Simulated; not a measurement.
Valence configurations of Sg (all share [Rn]). Method: Dirac Kohn-Sham, LDA (Slater exchange, Perdew-Wang correlation), spin-unpolarised, spherical densities, finite nucleus; open shells fill j = l - 1/2 first; Fermi nuclear charge, rms radius 5.97 fm (estimated from 0.836 A^(1/3) + 0.57 fm); computed with a radial shooting solver on a logarithmic mesh with Libxc functionals. Energies are relative to 5f14 6d4 7s2; eigenvalues in eV.

valence               E (eV)  e(5f5/2)  e(5f7/2)  e(6d3/2)  e(6d5/2)  e(7p1/2)
5f14 6d4 7s2           0.000   -30.266   -26.561    -4.223         -         -
5f14 6d5 7s1           3.907   -29.423   -25.720    -3.758    -2.503         -
5f14 6d4 7s1 7p1       4.577   -31.467   -27.762    -5.213         -    -2.837
5f14 6d4 7s0.5 7p1.5   6.931   -32.032   -28.327    -5.673         -    -3.104
5f14 6d4 7p2           9.327   -32.578   -28.872    -6.113         -    -3.353
5f14 6d3 7p3          14.547   -36.254   -32.543    -8.758         -    -4.651
5f13.5 6d5.5 7s1      16.085   -32.128   -28.362    -4.236    -2.865         -
5f13 6d4 7s1.5 7p1.5  30.373   -38.937   -35.105    -7.591         -    -3.440
5f13 6d4 7s1 7p2      32.986   -39.496   -35.663    -8.049         -    -3.694
5f12 6d4 7s2 7p2      62.852   -46.843   -42.883   -10.237         -    -4.085

NIST lists [Rn] 5f14 6d4 7s2 as the ground configuration; this level of theory agrees among the configurations tried. The energies are those of spherical spin-averaged densities, not of single terms.

Cost: 10 timed runs behind this needed 0.24 to 0.3 s of wall time each (median 0.28 s), on one thread (processor not recorded).
